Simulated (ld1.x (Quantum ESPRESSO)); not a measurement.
lead: TM pseudisation with PBE, fully relativistic reference atom.

lead, norm-conserving Troullier–Martins (Kleinman–Bylander form), made with ld1.x (Quantum ESPRESSO) 7.5 (PBE, fully relativistic). Core [Xe] 4f14 5d10, reference 6s2 6p0 (charge +2). Waves: 6s (bound): rc 2.00 bohr; 6p (bound, empty): rc 2.40 bohr. Local part: all-electron potential smoothed inside 1.50 bohr (lloc = -1). Core correction: Bessel-smoothed model core inside 1.60 bohr.

Open shells are filled in proportion to 2j + 1 (rel_dist='average').

All-electron outer shells of the reference configuration (PBE, scalar-relativistic, ld1.x):

```
shell  level (eV)  outermost node (bohr)  outermost maximum (bohr)
   6s      -27.44                   1.01                      1.93
   6p      -17.17                   1.18                      2.41
```

What the tests gave:

```
Cutoffs needed           : 21 Ry and 35 Ry (the cutoffs (Ry, on a coarse ladder) from which the occupation-weighted sum of valence levels, in a spherical-Bessel basis at the reference potential, stays within 10 and 1 mRy of its value at 400 Ry)
Ghost test               : ghost states, extra bound levels that the all-electron valence spectrum of the same l lacks: s at -153.1 eV, p3/2 at -56.7 eV, p1/2 at -40.6 eV, d at -37.1 eV; a true bound ghost makes a file unfit for plane-wave use (spherical-Bessel basis up to 400 Ry, 20 bohr box)
Largest excitation error : -194 meV (all-electron minus pseudo) for 6s1 6p0, out of 7 test configurations
```

Generation and tests took about 1.7 s on one core of a shared server CPU.
